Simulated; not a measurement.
Reaction (redistribution): `C[N](C)[AlH][NH2]` + `B[S][AlH2]` → `B[S][AlH][NH2]` + `C[N](C)[AlH2]`

Isolated molecules relaxed with PBE0-D4/def2-TZVP; ΔE leaves out vibrations. CBS: MP2 limit from def2 TZ/QZ plus the TZ coupled-cluster correction, frozen cores. This one scheme is used for every species. DFT in def2-TZVPP. One conformer a species, not always the lowest.

`C[N](C)[AlH][NH2]`:

```xyz
14

C    -1.429    0.344    0.260
N    -0.218   -0.410    0.070
C    -0.426   -1.829    0.214
Al    1.370    0.293   -0.297
N     1.561    2.046   -0.452
H    -1.249    1.415    0.143
H    -1.855    0.189    1.263
H    -2.205    0.059   -0.467
H     0.509   -2.375    0.062
H    -1.156   -2.210   -0.515
H    -0.804   -2.087    1.215
H     2.613   -0.664   -0.485
H     0.846    2.746   -0.350
H     2.443    2.484   -0.661
```

`B[S][AlH2]`:

Z-matrix (Å, degrees):
```
B
S 1 1.787
H 1 1.193 2 117.2
H 1 1.194 2 121.5 3 180.0
Al 2 2.205 1 99.5 3 180.0
H 5 1.580 2 116.4 1 180.0
H 5 1.578 2 119.3 1 0.0
```

`B[S][AlH][NH2]`:

Z-matrix (Å, degrees):
```
B
S 1 1.780
H 1 1.193 2 117.1
H 1 1.194 2 122.6 3 180.0
Al 2 2.213 1 101.4 3 180.0
N 5 1.758 2 121.6 1 -0.0
H 5 1.576 2 118.2 1 180.0
H 6 1.007 5 123.2 2 -180.0
H 6 1.006 5 126.1 2 -0.0
```

`C[N](C)[AlH2]`:

```xyz
12

C     0.044    0.731    1.191
N     0.046    0.022   -0.065
C    -0.846   -1.113   -0.056
Al    1.032    0.491   -1.461
H     0.727    1.583    1.156
H    -0.957    1.112    1.439
H     0.358    0.083    2.022
H    -0.824   -1.630   -1.018
H    -1.884   -0.808    0.140
H    -0.569   -1.837    0.723
H     1.959    1.765   -1.303
H     0.915   -0.398   -2.767
```

```tsv
level	ΔE (eV)
PBE-D4	-0.15
B97M-V	-0.15
ωB97X-V	-0.12
r2SCAN	-0.14
BHLYP	-0.11
CCSD(T)/def2-SVP	-0.17
CCSD(T)/def2-TZVPP	-0.13
SCS-MP2/def2-QZVPP	-0.12
```

(1) What does CCSD(T)/CBS give? (Best estimate.)

Largest T1 diagnostic among the species: 0.014.

Results:

(1) The calculation gave: -0.12 eV. The listed levels differ from it by -0.03, -0.03, 0.00, -0.02, 0.01, -0.05, -0.01, 0.00 eV.

From BLYP to BHLYP (50 % exact exchange), in def2-TZVPP and without D4, ΔE moves by +0.04 eV. In def2-TZVPP, CCSD(T) changes the Hartree–Fock value by −0.05 eV (the triples alone add −0.01 eV) and MP2 changes it by −0.05 eV.

CCSD(T)/CBS has its own doubt, a few kJ/mol and more with outer-core shells, so smaller differences from it don't rank the levels.

Wall times of runs on species here (7 to 14 atoms): PBE-D4/def2-TZVPP single point (4 runs), 1.8 to 5.5 s each on 2 to 4 threads; CCSD(T)/def2-SVP single point (4 runs), 0.8 to 7 s each on 2 to 4 threads; B97M-V/def2-TZVPP single point (4 runs), 4.8 to 16 s each on 2 to 4 threads; CCSD(T)/def2-QZVPP single point, 17 s on one NVIDIA H100 GPU, with 2 threads; PBE0-D4/def2-TZVP relaxation (4 runs), 15 to 63 s each on 2 to 4 threads; PBE0-D4/def2-TZVP vibrational analysis (4 runs), 59 s to 5.2 min each on 2 to 4 threads. They ran on various Arm Neoverse and Intel Xeon processors (where recorded). Some hosts and some GPUs were shared with other jobs. The program was a development build.
